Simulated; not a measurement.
`C[Si](C)(O)[SiH3]` + `O[Si]Cl` → `C[Si](O)(O)[SiH3]` + `C[Si]Cl`  (redistribution)

Calculated with an electronic-structure code (gas phase, PBE0-D4/def2-TZVP geometries, no zero-point term in ΔE). CCSD(T)/CBS is the MP2 limit (def2-TZVPP, def2-QZVPP) plus CCSD(T) − MP2 in def2-TZVPP, frozen cores. This one scheme is used for every species. DFT in def2-TZVPP. Each species was taken in one conformer, which may not be the lowest.

CCSD(T)/CBS gives +0.53 eV.

(1) Another level gave +0.52 eV. Which?
A. PBE-D4/def2-TZVPP
B. CCSD/def2-TZVPP
C. HF/def2-TZVPP
D. B2PLYP/def2-TZVPP

Largest T1 diagnostic among the species: 0.014.

Results:

(1) B. CCSD/def2-TZVPP 0.52, HF/def2-TZVPP 0.45, B2PLYP 0.56, PBE-D4 0.61 eV.

From PBE to PBE0 (25 % exact exchange), in def2-TZVPP and without D4, ΔE moves by −0.04 eV. In def2-TZVPP, CCSD(T) changes the Hartree–Fock value by +0.09 eV (the triples alone add +0.02 eV) and MP2 changes it by +0.12 eV.

CCSD(T)/CBS has its own doubt, a few kJ/mol and more with outer-core shells, so smaller differences from it don't rank the levels.

Wall times of runs on species here: PBE0-D4/def2-TZVP vibrational analysis (2 runs), 26 to 89 s each. They ran on 2 threads (processor not recorded). Development build of the program.
